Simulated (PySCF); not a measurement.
## Telling isomers of C7H6F2 apart by NMR

[PySCF 2.14: GFN2-xTB geometry; spin–spin couplings from B3LYP/pcJ-1 (spin–dipole term left out of most H,H and C,H couplings); GIAO PBE0/pcSseg-1 shieldings; isolated molecule; equivalent nuclei averaged; no relativistic terms; single conformer]

Scale: TMS for 1H (31.72 ppm) and 13C (186.93 ppm) (reference shieldings calculated alike). Multiplet labels drop J under 1 Hz and among equivalent protons, and merge close values. Unscaled 3J(H,H) run several per cent high. Splittings of carbon signals by F and P are missing where no couplings were computed. Where no couplings were computed, multiplicities follow the n + 1 count of equivalent neighbours, and m marks all less simple cases (inequivalent or close neighbours, rings, F or P nearby). One-bond C–F couplings are unscaled and too large by tens of Hz. Shifts are as computed. Against solution values, carbons near 30 ppm lie about +3 ppm off and those near 130 ppm about +5 ppm. Of 1211 compounds with measured shifts, 218 miss one by over three times the rms of a fit or turn the order of signals round; such compounds aren't used in these exercises.

(1) Tabulate the signals of `FC(F)c1ccccc1`, `Cc1ccc(F)cc1F`, `C=C1C(CF)=C/C1=C/F`, `Cc1ccc(F)c(F)c1` and their relative energies.

(2) What is the quickest way to tell FC(F)c1ccccc1 from Cc1ccc(F)cc1F?

(3) What is the quickest way to tell C=C1C(CF)=C/C1=C/F from Cc1ccc(F)c(F)c1?

(4) What is the quickest way to tell Cc1ccc(F)cc1F from Cc1ccc(F)c(F)c1?

## Answers

(1) 
```tsv
SMILES	carbon types	δC	δH	E rel. (kcal/mol)
FC(F)c1ccccc1	1×C 6×CH	142.4, 136.5, 134.2, 133.0, 122.8	7.93 (m, 2H), 7.81 (m, 1H), 7.80 (m, 2H), 6.79 (t, 1H)	0.0
Cc1ccc(F)cc1F	3×C 3×CH 1×CH3	171.7, 171.5, 136.9, 126.7, 116.4, 109.4, 18.0	7.45 (m, 1H), 7.06 (m, 1H), 7.05 (m, 1H), 2.42 (s, 3H)	1.7
C=C1C(CF)=C/C1=C/F	3×C 2×CH 2×CH2	158.9, 149.6, 145.2, 142.2, 130.6, 104.9, 83.2	7.00 (m, 1H), 6.86 (m, 1H), 5.67 (m, 2H), 5.38 (br s, 1H), 5.03 (br s, 1H)	73.2
Cc1ccc(F)c(F)c1	3×C 3×CH 1×CH3	160.3, 158.4, 140.2, 129.7, 124.4, 124.2, 23.3	7.38 (m, 1H), 7.30 (m, 1H), 7.16 (m, 1H), 2.46 (s, 3H)	6.5
```

Energies are electronic energies at PBE0/pcSseg-1 on these geometries, without zero-point or thermal terms, each for the one conformer computed, which needn't be the lowest.

(2) Count the carbon signals: 5 against 7. The first has a substituted aromatic carbon (C) at 142.4 ppm, the second a methyl carbon on an aromatic ring (CH3) at 18.0 ppm. Their most deshielded carbons lie at 142.4 and 171.7 ppm. In the proton spectra the most deshielded non-exchanging signals are 7.93 (m, 2H) and 7.45 (m, 1H).

(3) Both give the same number of carbon signals, but DEPT or the intensities differ. The first has a terminal =CH2 carbon at 104.9 ppm, the second a methyl carbon on an aromatic ring (CH3) at 23.3 ppm. Their most deshielded carbons lie at 158.9 and 160.3 ppm.

(4) Both give the same number of carbon signals, with the same numbers of each carbon type, so the positions decide. The first has an aromatic CH at 109.4 ppm, the second a substituted aromatic carbon (C) at 140.2 ppm. Their most deshielded carbons lie at 171.7 and 160.3 ppm.

Wall times with 15 atoms in the input: PBE0/pcSseg-1 NMR shielding (4 runs), 22 to 43 s each; B3LYP/pcJ-1 indirect spin-spin coupling, 80 s. They ran on one thread of Arm Neoverse V2 (where recorded). Each time covers all that its run computed. Some hosts were shared with other jobs.
